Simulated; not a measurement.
The numbers below are computed, except where a source is named.
Species: Bi3+. Configuration: [Xe] 4f14 5d9 6s2 6d1 (not the ground configuration). Code: a radial shooting solver on a logarithmic mesh with Libxc functionals. Model: scalar-relativistic Kohn-Sham, exchange-only LDA, spin-polarised, spherical densities, finite nucleus; open shells are filled with parallel spins first (spin-orbit coupling, left out, can overturn this in heavy ions); Fermi nuclear charge, rms radius 5.5211 fm.

Unscreened Slater integrals over Kohn-Sham orbitals (eV). They are taken over the spin-up orbitals. Empty in this configuration: 6p.

F0(6d,6d): 7.1653
F2(6d,6d): 3.9307
F4(6d,6d): 2.6772
F0(6d,6s): 8.5302
G2(6d,6s): 1.8837
F0(6d,5d): 9.0679
F2(6d,5d): 2.0633
F4(6d,5d): 0.90528
G0(6d,5d): 0.44563
G2(6d,5d): 0.57343
G4(6d,5d): 0.47826
F0(6d,5p): 9.2597
F2(6d,5p): 1.6655
G1(6d,5p): 0.79485
G3(6d,5p): 0.57489
F0(6d,6p): 8.1807
F2(6d,6p): 3.9189
G1(6d,6p): 4.0350
G3(6d,6p): 2.5834
F0(6s,6s): 12.495
F0(6s,5d): 14.653
G2(6s,5d): 3.0380
F0(6s,5p): 15.249
G1(6s,5p): 1.2784
F0(6s,6p): 11.144
G1(6s,6p): 7.0176
F0(5d,5d): 20.529
F2(5d,5d): 10.816
F4(5d,5d): 7.2652
F0(5d,5p): 22.715
F2(5d,5p): 11.600
G1(5d,5p): 14.218
G3(5d,5p): 8.8813
F0(5d,6p): 12.427
F2(5d,6p): 4.2017
G1(5d,6p): 1.5645
G3(5d,6p): 1.3837
F0(5p,5p): 25.953
F2(5p,5p): 14.008
F0(5p,6p): 12.798
F2(5p,6p): 3.3398
G0(5p,6p): 0.59437
G2(5p,6p): 0.81253
F0(6p,6p): 10.235
F2(6p,6p): 5.6293

Derived for the open shells (J is the average intra-shell exchange parameter used in DFT+U). 5d: Racah B = F2/49 - 5 F4/441 = 0.1384 eV, C = 35 F4/441 = 0.5766 eV, C/B = 4.17, F4/F2 = 0.672, J = (F2 + F4)/14 = 1.291 eV. 6d: Racah B = F2/49 - 5 F4/441 = 0.04986 eV, C = 35 F4/441 = 0.2125 eV, C/B = 4.26, F4/F2 = 0.681, J = (F2 + F4)/14 = 0.4720 eV.

Time and hardware: the run behind this took 0.41 s on one thread of Arm Neoverse N1. The host was shared with other jobs, which can slow a run.
